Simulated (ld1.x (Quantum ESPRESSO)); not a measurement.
PBE ultrasoft dataset for Yb (Z = 70), scalar-relativistic all-electron reference.

- Element: Yb (Z = 70)
- Generator: ld1.x (Quantum ESPRESSO) 7.5
- Type: ultrasoft
- Functional: PBE
- Relativity: scalar-relativistic
- Frozen core: [Kr]
- Valence charge: 34
- Reference configuration: 4d10 4f14 5s2 5p6 5d0 6s1.75 6p0 (charge +0.25)
- Partial waves: 5s (bound): rcut 2.10, rcutus 2.35 bohr; 6s (bound): rcut 2.10, rcutus 2.35 bohr; 5p (bound): rcut 1.90, rcutus 2.00 bohr; 6p (bound, empty): rcut 1.90, rcutus 2.00 bohr; 4d (bound): rcut 0.75, rcutus 0.95 bohr; 5d (bound, empty): rcut 0.75, rcutus 0.95 bohr; 4f (bound): rcut 0.75, rcutus 1.00 bohr; 4f channel at 3.75 Ry: rcut 0.75, rcutus 1.00 bohr
- Local potential: all-electron potential smoothed inside 1.95 bohr (lloc = -1)
- Core correction: none
- Augmentation charge: PSQ, radius 0.80 bohr

All-electron outer shells of the reference configuration (PBE, scalar-relativistic, ld1.x):

| shell | level (eV) | outermost node (bohr) | outermost maximum (bohr) |
| --- | --- | --- | --- |
| 4s | -461.67 | 0.25 | 0.46 |
| 4p | -339.80 | 0.26 | 0.48 |
| 4d | -179.48 | 0.24 | 0.49 |
| 5s | -56.50 | 0.58 | 1.07 |
| 5p | -29.00 | 0.62 | 1.24 |
| 6s | -5.19 | 1.46 | 3.24 |
| 4f | -4.57 | – | 0.49 |
| 6p | -2.13 | 1.81 | 4.43 |
| 5d | -1.98 | 0.70 | 2.07 |

(1) Is the overlap operator S = 1 + Σ q|β⟩⟨β| positive definite (Bessel basis up to 400 Ry)?

Results:

(1) No: its lowest eigenvalue is -0.190, in the p channel, so the generalised eigenproblem breaks down once the basis is large enough.

Test run stopped at test 2 of 7 (negative rho), 1 before it not solved. Not counted: 4d10 4f14 5s2 5p6 5d0 6s2 6p0 (pseudo-atom not self-consistent, printed error -6.0 eV).

The ghost test of this file was not conclusive. Its overlap operator is not positive definite in a basis up to 400 Ry (lowest eigenvalue p -0.19), so the file is unfit for use: the generalised eigenproblem breaks down once the basis is large enough, and its test numbers describe a broken file.

Cost: the run behind this took 2.9 s of wall time on one thread (processor not recorded).
